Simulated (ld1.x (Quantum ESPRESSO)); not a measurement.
## nobelium (No): ultrasoft pseudisation with LDA (PZ), scalar-relativistic reference atom.

nobelium (No), ultrasoft, made with ld1.x (Quantum ESPRESSO) 7.5 (LDA (PZ), scalar-relativistic). Core [Xe] 4f14 5d10 5f13, reference 6s2 6p6 6d1 7s1.75 7p0.25. Waves: 6s (bound): rcut 2.15, rcutus 2.25 bohr; 7s (bound): rcut 2.15, rcutus 2.25 bohr; 6p (bound): rcut 2.00, rcutus 2.60 bohr; 7p (bound): rcut 2.00, rcutus 2.60 bohr; 6d (bound): rcut 2.60, rcutus 3.25 bohr; 6d channel at 5.2 Ry: rcut 2.60, rcutus 3.25 bohr. Local part: all-electron potential smoothed inside 2.80 bohr (lloc = -1). Core correction: none. Augmentation charge: built from norm-conserving waves at rcut, not smoothed further.

All-electron outer shells of the reference configuration (LDA (PZ), scalar-relativistic, ld1.x):

```
shell  level (eV)  outermost node (bohr)  outermost maximum (bohr)
   5d     -153.10                   0.36                      0.65
   6s      -69.42                   0.64                      1.09
   6p      -29.90                   0.73                      1.33
   5f      -11.60                   0.36                      0.78
   7s       -5.58                   1.43                      2.89
   6d       -1.93                   0.87                      2.12
   7p       -1.39                   1.88                      4.54
```

Task: Does the generator finish with these settings?

Result: No. ld1.x (Quantum ESPRESSO) 7.5 stopped with "chargeps: negative rho": the pseudo-density turned negative during the self-consistent test, most likely because a state had been found with a wrong node count and its wave set to zero before. Before that it printed "Warning: n=1, l=0 expected 0 nodes, found 1".

The run behind this lasted 0.74 s of wall time on one thread (processor not recorded).
